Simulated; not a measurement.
Computed with an electronic-structure code on PBE0-D4/def2-TZVP structures; ΔE is electronic, products minus reactants. CCSD(T)/CBS is the MP2 limit (def2-TZVPP, def2-QZVPP) plus CCSD(T) − MP2 in def2-TZVPP, frozen cores. This one scheme is used for every species. Functionals use def2-TZVPP. B3LYP here is the variant with VWN-RPA as its local correlation; programs differ in this. Elements past krypton have def2 core potentials. For Sn outer-core shells are correlated without core-valence functions, which leaves a few kJ/mol of doubt a bond. Each species was taken in one conformer, which may not be the lowest.

Consider the formal exchange of groups at a C–Sn bond: `C=[N][SnH2][CH3]` + `FBF` → `CB(F)F` + `C=[N][SnH3]`.

(1) Is it downhill or uphill in electronic energy at CCSD(T)/CBS, and by how much? (Estimate.)

(2) What do these levels give: PBE-D4, r2SCAN-D4, ωB97X-V, r2SCAN, PBE0, B3LYP, CCSD/def2-TZVPP, CCSD(T)/def2-TZVPP, HF/def2-QZVPP, SCS-MP2/def2-QZVPP, HF/CBS(def2), MP2/CBS(def2)? (Estimate.)

Largest T1 diagnostic among the species: 0.014.

Results:

(1) The calculation gave: Downhill: ΔE = -0.19 eV.

(2) The program gave: PBE-D4 -0.29, r2SCAN-D4 -0.33, ωB97X-V -0.30, r2SCAN -0.33, PBE0 -0.33, B3LYP -0.30, CCSD/def2-TZVPP -0.25, CCSD(T)/def2-TZVPP -0.23, HF/def2-QZVPP -0.32, SCS-MP2/def2-QZVPP -0.16, HF/CBS(def2) -0.31, MP2/CBS(def2) -0.13 eV.

In def2-TZVPP, CCSD(T) changes the Hartree–Fock value by +0.09 eV (the triples alone add +0.02 eV) and MP2 changes it by +0.16 eV.

Wall times of runs on species here (4 to 11 atoms): PBE-D4/def2-TZVPP single point (4 runs), 0.75 to 2.6 s each; wB97X-V/def2-TZVPP single point (4 runs), 2.2 to 9 s each; MP2/def2-QZVPP single point (3 runs), 11 to 18 s each; CCSD(T)/def2-TZVPP single point (4 runs), 4.1 s to 2.7 min each. They ran on 2 to 4 threads of Arm Neoverse V1 or Arm Neoverse V2 (where recorded). Some hosts were shared with other jobs. The program was a development build.
